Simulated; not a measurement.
Neutral protactinium, configuration [Rn] 5f2 6d1 7s2.

Method: Dirac Kohn-Sham, BLYP, spin-unpolarised, spherical densities, point nucleus; open shells fill j = l - 1/2 first; computed with a radial shooting solver on a logarithmic mesh with Libxc functionals.

Energy parts (Ry):
| part | energy |
|---|---|
| total | -54606.6600 |
| kinetic | 66626.2439 |
| electron-nucleus | -140703.1095 |
| Hartree | 20411.0711 |
| exchange-correlation | -940.8654 |

Orbitals (lengths in bohr, moments of r in powers of bohr; r(90%) holds 90 % of the orbital's charge):
| orbital | occ. | eigenvalue (Ry) | <r^4> | r(90%) |
|---|---|---|---|---|
| 1s1/2 | 2 | -8290.839 | 2.070e-07 | 0.0256 |
| 2s1/2 | 2 | -1541.841 | 0.00002827 | 0.0908 |
| 2p1/2 | 2 | -1485.884 | 0.00001624 | 0.0788 |
| 2p3/2 | 4 | -1219.194 | 0.00003016 | 0.0922 |
| 3s1/2 | 2 | -387.6041 | 0.001007 | 0.221 |
| 3p1/2 | 2 | -362.2580 | 0.0008568 | 0.213 |
| 3p3/2 | 4 | -300.9895 | 0.001346 | 0.238 |
| 3d3/2 | 4 | -260.8317 | 0.0008545 | 0.213 |
| 3d5/2 | 6 | -248.3365 | 0.0009729 | 0.220 |
| 4s1/2 | 2 | -97.93649 | 0.02060 | 0.467 |
| 4p1/2 | 2 | -86.57343 | 0.02107 | 0.470 |
| 4p3/2 | 4 | -70.69023 | 0.03184 | 0.521 |
| 4d3/2 | 4 | -52.58546 | 0.03372 | 0.531 |
| 4d5/2 | 6 | -49.65791 | 0.03783 | 0.546 |
| 4f5/2 | 6 | -25.88514 | 0.04151 | 0.559 |
| 4f7/2 | 8 | -25.13060 | 0.04392 | 0.567 |
| 5s1/2 | 2 | -21.50766 | 0.3811 | 0.964 |
| 5p1/2 | 2 | -17.14513 | 0.4627 | 1.01 |
| 5p3/2 | 4 | -13.44588 | 0.7069 | 1.13 |
| 5d3/2 | 4 | -7.08389 | 1.240 | 1.30 |
| 5d5/2 | 6 | -6.53941 | 1.410 | 1.34 |
| 5f5/2 | 2 | -0.15747 | 33.10 | 2.69 |
| 5f7/2 | 0 | -0.10705 | 45.63 | 2.85 |
| 6s1/2 | 2 | -3.30562 | 9.412 | 2.15 |
| 6p1/2 | 2 | -2.06227 | 15.76 | 2.45 |
| 6p3/2 | 4 | -1.46389 | 27.42 | 2.81 |
| 6d3/2 | 1 | -0.17479 | 330.1 | 5.18 |
| 6d5/2 | 0 | -0.14190 | 450.0 | 5.59 |
| 7s1/2 | 2 | -0.29097 | 604.5 | 6.12 |

The highest occupied level is 5f5/2 at -2.142 eV. The density falls to 0.001 e/bohr^3 at r = 5.42 bohr. Summed over all electrons, <r^2> = 107.1 bohr^2, which gives a Langevin (diamagnetic) susceptibility term of -84.8 x 10^-6 cm^3/mol. For comparison, the ionisation energy in NIST's Atomic Spectra Database is 5.9 eV (semi-empirical). In exact Kohn-Sham theory the highest level is minus the ionisation energy, but local and semilocal functionals leave it too shallow, through self-interaction and a potential that decays too fast; potentials with the right tail come closer.

Beside tabulated values, note that spin-unpolarised runs miss the spin-polarisation part of the exchange energy of open shells.

Cost: the run behind this took 0.2 s on one thread (processor not recorded).
